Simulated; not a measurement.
Values are calculated unless marked as measured or tabulated.
Th71+, 19 electrons, occupied as [Ar] 3d1.

Level of theory: non-relativistic Kohn-Sham, LB94 model potential, spin-polarised, spherical densities, point nucleus; open shells are filled with parallel spins first (spin-orbit coupling, left out, can overturn this in heavy ions); relativity is left out, which matters for an element this heavy (a radial shooting solver on a logarithmic mesh with Libxc functionals).

Energy parts (hartree):
part                   energy
kinetic            18560.6700
electron-nucleus  -38744.5573
Hartree             1838.3965
(The LB94 potential has no energy functional, so no total or exchange-correlation energy is given.)

Orbitals (lengths in bohr, moments of r in powers of bohr):
| orbital | occ. | eigenvalue (hartree) | <r^2> | <r^4> |
|---|---|---|---|---|
| 1s up | 1 | -3747.192 | 0.0003766 | 3.567e-07 |
| 1s down | 1 | -3747.203 | 0.0003766 | 3.567e-07 |
| 2s up | 1 | -817.0007 | 0.005677 | 0.00005337 |
| 2s down | 1 | -816.9744 | 0.005673 | 0.00005330 |
| 2p up | 3 | -798.9261 | 0.004165 | 0.00003298 |
| 2p down | 3 | -798.9353 | 0.004163 | 0.00003294 |
| 3s up | 1 | -331.7525 | 0.03087 | 0.001377 |
| 3s down | 1 | -331.4233 | 0.03090 | 0.001380 |
| 3p up | 3 | -324.3586 | 0.02774 | 0.001156 |
| 3p down | 3 | -324.0021 | 0.02777 | 0.001158 |
| 3d up | 1 | -312.7430 | 0.02029 | 0.0006766 |
| 3d down | 0 | -312.4076 | 0.02029 | 0.0006771 |

The highest occupied level is 3d up at -8510.2 eV. The spin density at the nucleus is 1.86 e/bohr^3 (1s 1.21, 2s -12.48, 3s 13.13).

The run behind this took 0.1 s (wall time) on one thread (processor not recorded).
